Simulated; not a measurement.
Valence configurations of Rf I (all share [Rn]). Calculated with a radial shooting solver on a logarithmic mesh with Libxc functionals: scalar-relativistic Kohn-Sham, PBE, spin-polarised, spherical densities, finite nucleus; open shells are filled with parallel spins first (spin-orbit coupling, left out, can overturn this in heavy ions); Fermi nuclear charge, rms radius 5.95 fm (estimated from 0.836 A^(1/3) + 0.57 fm). Energies are relative to 5f14 6d2 7s2; eigenvalues in eV for spin up.

| valence | E (eV) | moment (Bohr magnetons) | e(5f) | e(6d) | e(7p) | e(7s) |
|---|---|---|---|---|---|---|
| 5f14 6d2 7s2 | 0.000 | 2 | -17.443 | -2.505 | - | -6.192 |
| 5f12 6d4 7s2 | 36.658 | 6 | -28.145 | -4.631 | - | -7.124 |
| 5f14 6d3 7s1 | 2.286 | 4 | -16.488 | -2.375 | - | -6.245 |
| 5f14 6d2 7s1.5 7p0.5 | 1.867 | 3 | -18.307 | -3.310 | -1.874 | -6.943 |
| 5f13.5 6d2.5 7s2 | 7.859 | 3 | -20.110 | -3.046 | - | -6.468 |
| 5f12.5 6d3.5 7s2 | 26.189 | 5 | -25.454 | -4.108 | - | -6.928 |
| 5f13 6d2 7s2 7p1 | 19.300 | 4 | -25.950 | -5.669 | -2.418 | -8.322 |
| 5f13.5 6d2 7s2 7p0.5 | 8.806 | 3 | -21.617 | -4.034 | -1.895 | -7.256 |
| 5f13 6d3 7s2 | 16.590 | 4 | -22.777 | -3.580 | - | -6.711 |
| 5f14 6d2 7p2 | 9.056 | 4 | -20.802 | -5.205 | -2.975 | - |

NIST lists [Rn] 5f14 6d2 7s2 as the ground configuration; this level of theory agrees among the configurations tried. The energies are those of spherical high-spin densities, not of single terms.

Cost: 10 timed runs behind this took 0.48 to 0.51 s of wall time each (median 0.49 s), on one thread (processor not recorded).
